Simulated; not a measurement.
`NC=O` + `B[SeH]` → `B[Se]C=O` + NH₃ at 400 K and 1 bar (substitution at a C–N bond).

Calculated with an electronic-structure code (gas phase, PBE0-D4/def2-TZVP geometries, no zero-point term in ΔE). CCSD(T)/CBS adds triple-zeta CCSD(T) − MP2 to the extrapolated MP2 energy (def2 sets, frozen cores). This one scheme is used for every species. For Se outer-core shells are correlated without core-valence functions, which leaves a few kJ/mol of doubt a bond. Scalar relativity is left out up to krypton. Each species was taken in one conformer, which may not be the lowest.

```json
{"species": "`NC=O`", "CCSD(T)/CBS energy (Eh)": "-169.73435", "H − E (kJ/mol)": "138.1", "S (J/(mol·K))": "273.8"}
{"species": "`B[SeH]`", "CCSD(T)/CBS energy (Eh)": "-2427.30556", "H − E (kJ/mol)": "92.7", "S (J/(mol·K))": "274.3"}
{"species": "`B[Se]C=O`", "CCSD(T)/CBS energy (Eh)": "-2540.51661", "H − E (kJ/mol)": "130.3", "S (J/(mol·K))": "334.7"}
{"species": "NH₃", "CCSD(T)/CBS energy (Eh)": "-56.50880", "H − E (kJ/mol)": "104.2", "S (J/(mol·K))": "203.1"}
```

H − E and S are ideal-gas, rigid-rotor, harmonic terms from PBE0-D4/def2-TZVP, for one conformer and one mirror image of each species. 1 Eh = 2625.50 kJ/mol, R = 8.31446 J/(mol·K).

**Question.** By hand: ΔE, ΔH, ΔS and ΔG.

**Answer.** ΔE = (-2540.51661) + (-56.50880) − (-169.73435) − (-2427.30556) = 0.01450 Eh = 38.1 kJ/mol. Δ(H − E) = 130.3 + 104.2 − 138.1 − 92.7 = 3.7, so ΔH = 41.8 kJ/mol. ΔS = 334.7 + 203.1 − 273.8 − 274.3 = -10.3 J/(mol·K). ΔG = 41.8 − 400 × (-10.3)/1000 = 45.9 kJ/mol.

**Question.** By hand: the equilibrium constant, and the temperature at which ΔG would vanish if ΔH and ΔS stayed fixed.

**Answer.** log₁₀ K = −ΔG/(RT ln 10) = -6.0. ΔH and −TΔS have one sign here, so there is no such temperature.

The number of gas molecules stays the same, so ΔS is small and ΔH decides. A doubt of 5 kJ/mol in ΔE shifts log₁₀ K by 0.7 here. Other conformers and mirror images would add mixing entropy, several J/(mol·K) or more a flexible species. These are equilibria of isolated gas molecules and say nothing of rates. Largest T1 diagnostic: 0.016 (customary marks: 0.02 for closed shells, 0.045 for open ones).

ΔS is within the doubt of such terms, so its sign, and with it that verdict, could turn.

Wall times of runs on species here (4 to 7 atoms): PBE0-D4/def2-TZVP relaxation (4 runs), 1.9 to 52 s each; PBE0-D4/def2-TZVP vibrational analysis (4 runs), 7 s to 2.1 min each. They ran on 2 to 4 threads of various AMD EPYC and Arm Neoverse processors (where recorded). Some hosts were shared, so the times are rough. The program was a development build.
